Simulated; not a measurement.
Spin states of ReC, started linear. Each multiplicity (2, 4, 6, 8) was relaxed separately from this start (or a copy with other small noise):

```xyz
2

Re    -0.0203    -0.0238    -1.1360
C      0.0203     0.0238     1.1360
```

Charge 0. Energies are electronic, without zero-point terms. Only these multiplicities were tried. The multiplicity alone is fixed; the spatial state is the one that the search reached.

Results with PBE/def2-TZVP with def2 ECPs (unrestricted):

```
state    ΔE (kcal/mol)   <S²>  point group     bonding  Hessian
-------  -------------  -----  -----------  ----------  -------
doublet           15.5   1.74          C∞v  same bonds  minimum
quartet            0.0   3.82          C∞v  same bonds  minimum
sextet            66.0   8.82          C∞v  same bonds  minimum
octet            104.7  15.79          C∞v  same bonds  minimum
```

- doublet: Bonds (Å): Re1–C2 1.699.
- quartet: Bond lengths (Å): Re1–C2 1.704.
- sextet: Bonds (Å): Re1–C2 1.877.
- octet: Bond lengths (Å): Re1–C2 2.120.

Spin–orbit coupling is left out, which matters for heavy atoms.
doublet: <S²> is 1.74 against 0.75 for a pure state, so the energy is that of a mixture of spin states.
